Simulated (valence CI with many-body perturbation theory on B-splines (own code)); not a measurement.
## Cf⁷⁵⁺: calculated level list

Level of theory: valence CI with perturbative core correlation (CI+MBPT): five valence electrons over a frozen Dirac-Fock core [Ar], a basis of 7 s, 7 p, 8 d, 6 f, 4 g, 1 h functions for each j, with the one-electron correlation potential Σ1 (screened to all orders), the two-electron term Σ2, the three-electron term Σ3, Breit, model QED; selected single and double excitations, second order for the rest (own B-spline code, finite nucleus).

The last digits are not significant, and no measured levels were compared; by estimate large intervals hold to a few tenths of a per cent, small ones and those within an open d or f shell to about a per cent. The list stops below the first excitations out of the core. Only levels of the ground parity were solved; by the run's estimate the other parity begins above the list, which can be wrong where configurations are misplaced.

Levels 1 to 10 of 10, with energies above the lowest level, (3d3/2^4 3d5/2) J=5/2. "Leading %" is the weight of the configuration and term that name the level; weights of strongly mixed levels are sums over their largest components and can fall short. In the jj column 3d3/2^4 stands for four electrons in 3d with j = 3/2.

| No. | Configuration | Term | J | E (eV) | Leading % | Second component | g | Leading jj |
| --- | --- | --- | --- | --- | --- | --- | --- | --- |
| 1 | 3d⁵ | ²D | 5/2 | 0.00 | 29 | 21 % 3d⁵ ⁴P | 1.205 | 3d3/2^4 3d5/2 (100 %) |
| 2 | 3d⁵ | ⁶S | 5/2 | 249.92 | 28 | 25 % 3d⁵ ⁴P | 1.297 | 3d3/2^3 3d5/2^2 (99 %) |
| 3 | 3d⁵ | ²H | 11/2 | 264.18 | 48 | 27 % 3d⁵ ⁴G | 1.075 | 3d3/2^3 3d5/2^2 (100 %) |
| 4 | 3d⁵ | ⁴G | 7/2 | 264.45 | 29 | 27 % 3d⁵ ²F | 1.152 | 3d3/2^3 3d5/2^2 (100 %) |
| 5 | 3d⁵ | ⁴D | 3/2 | 268.81 | 36 | 25 % 3d⁵ ⁴P | 1.089 | 3d3/2^3 3d5/2^2 (100 %) |
| 6 | 3d⁵ | ²G | 9/2 | 274.27 | 38 | 23 % 3d⁵ ⁴F | 1.113 | 3d3/2^3 3d5/2^2 (100 %) |
| 7 | 3d⁵ | ²D | 5/2 | 281.26 | 43 | 22 % 3d⁵ ²F | 1.108 | 3d3/2^3 3d5/2^2 (99 %) |
| 8 | 3d⁵ | ²F | 7/2 | 286.80 | 39 | 38 % 3d⁵ ²G | 1.046 | 3d3/2^3 3d5/2^2 (100 %) |
| 9 | 3d⁵ | ²S | 1/2 | 290.40 | 38 | 30 % 3d⁵ ⁴P | 1.674 | 3d3/2^3 3d5/2^2 (99 %) |
| 10 | 3d⁵ | ²D | 3/2 | 316.73 | 68 | 14 % 3d⁵ ⁴F | 0.804 | 3d3/2^3 3d5/2^2 (99 %) |

The ionisation energy to 3d⁴ ³P0 of the next ion comes out as 9663.4 eV (NIST: 9660 ± 100 eV (theoretical)). All 10 levels together are meant to be complete up to 367.21 eV.

The calculation behind this needed 82 s of wall time on one thread of Arm Neoverse V1. The host was shared, so the time is rough.
